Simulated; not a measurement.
`OB(O)c1ccsc1` + `FC(F)(F)[SeH]` → `OB(O)[Se]C(F)(F)F` + `c1ccsc1`  (ligand exchange at a B–C bond)

Program: an electronic-structure code. Geometries: PBE0-D4/def2-TZVP. ΔE: electronic, gas phase. CCSD(T)/CBS is the MP2 limit (def2-TZVPP, def2-QZVPP) plus CCSD(T) − MP2 in def2-TZVPP, frozen cores. DFT in def2-TZVPP. For Se outer-core shells are correlated without core-valence functions, which leaves a few kJ/mol of doubt a bond. Scalar relativity is left out up to krypton. Each species was taken in one conformer, which may not be the lowest.

```json
{"species": "`OB(O)c1ccsc1`", "PBE energy (Eh)": "-728.62185"}
{"species": "`FC(F)(F)[SeH]`", "PBE energy (Eh)": "-2739.25383"}
{"species": "`OB(O)[Se]C(F)(F)F`", "PBE energy (Eh)": "-2915.17861"}
{"species": "`c1ccsc1`", "PBE energy (Eh)": "-552.71007"}
```

Q: Work out ΔE.

A: ΔE = (-2915.17861) + (-552.71007) − (-728.62185) − (-2739.25383) = -0.01300 Eh = -8.2 kcal/mol. CCSD(T)/CBS gives -8.0 kcal/mol.

Largest T1 diagnostic among the species: 0.013.

In def2-TZVPP, CCSD(T) changes the Hartree–Fock value by −0.7 kcal/mol (the triples alone add −0.2 kcal/mol) and MP2 changes it by −1.3 kcal/mol.

Wall times of runs on species here: PBE0-D4/def2-TZVP vibrational analysis (2 runs), 55 s to 1.9 min each. They ran on 4 threads of AMD EPYC 7R43 or Arm Neoverse V2. Shared hosts; development build.
